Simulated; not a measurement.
`C[O][W]([NH2])(=[O])=[S]` + CH₄ → `[CH3][W]([NH2])(=[O])=[S]` + CH₃OH at 400 K and 1 bar (formal exchange of groups at a W–O bond).

Gas-phase electronic energies from the program, PBE0-D4/def2-TZVP geometries. CCSD(T)/CBS adds triple-zeta CCSD(T) − MP2 to the extrapolated MP2 energy (def2 sets, frozen cores). This one scheme is used for every species. Elements past krypton have def2 core potentials. For W outer-core shells are correlated without core-valence functions, which leaves a few kJ/mol of doubt a bond. One conformer a species, not always the lowest.

| species | CCSD(T)/CBS energy (Eh) | H − E (kJ/mol) | S (J/(mol·K)) |
| --- | --- | --- | --- |
| `C[O][W]([NH2])(=[O])=[S]` | -711.00548 | 230.5 | 446.6 |
| CH₄ | -40.46206 | 131.3 | 197.2 |
| `[CH3][W]([NH2])(=[O])=[S]` | -635.80701 | 209.9 | 403.0 |
| CH₃OH | -115.61712 | 151.2 | 252.6 |

H − E and S are ideal-gas, rigid-rotor, harmonic terms from PBE0-D4/def2-TZVP, for one conformer and one mirror image of each species. 1 Eh = 2625.50 kJ/mol, R = 8.31446 J/(mol·K).

Problem. By hand: ΔE, ΔH, ΔS and ΔG.

Solution. ΔE = (-635.80701) + (-115.61712) − (-711.00548) − (-40.46206) = 0.04341 Eh = 114.0 kJ/mol. Δ(H − E) = 209.9 + 151.2 − 230.5 − 131.3 = -0.7, so ΔH = 113.3 kJ/mol. ΔS = 403.0 + 252.6 − 446.6 − 197.2 = 11.8 J/(mol·K). ΔG = 113.3 − 400 × (11.8)/1000 = 108.6 kJ/mol.

Problem. By hand: the equilibrium constant, and the temperature at which ΔG would vanish if ΔH and ΔS stayed fixed.

Solution. log₁₀ K = −ΔG/(RT ln 10) = -14.2. ΔG = 0 at ΔH/ΔS = 9602 K, far beyond where these terms or the molecules hold.

The number of gas molecules stays the same, so ΔS is small and ΔH decides. A doubt of 5 kJ/mol in ΔE shifts log₁₀ K by 0.7 here. Other conformers and mirror images would add mixing entropy, several J/(mol·K) or more a flexible species. Modes under 60 cm⁻¹, often nearly free rotors, make the harmonic entropy too high. These are equilibria of isolated gas molecules and say nothing of rates. Largest T1 diagnostic: 0.022 (customary marks: 0.02 for closed shells, 0.045 for open ones).

Wall-clock times of runs on species here (5 to 11 atoms): PBE0-D4/def2-TZVP relaxation (4 runs), 0.85 s to 2.2 min each on 2 to 4 threads, plus one NVIDIA H100 GPU for one of the runs; PBE0-D4/def2-TZVP vibrational analysis (4 runs), 1.7 s to 2.4 min each on 2 to 4 threads, plus one NVIDIA H100 GPU for one of the runs. They ran on AMD EPYC 7R13 or Arm Neoverse V2 (where recorded). Some hosts and some GPUs were shared, so the times are rough. The program was a development build.
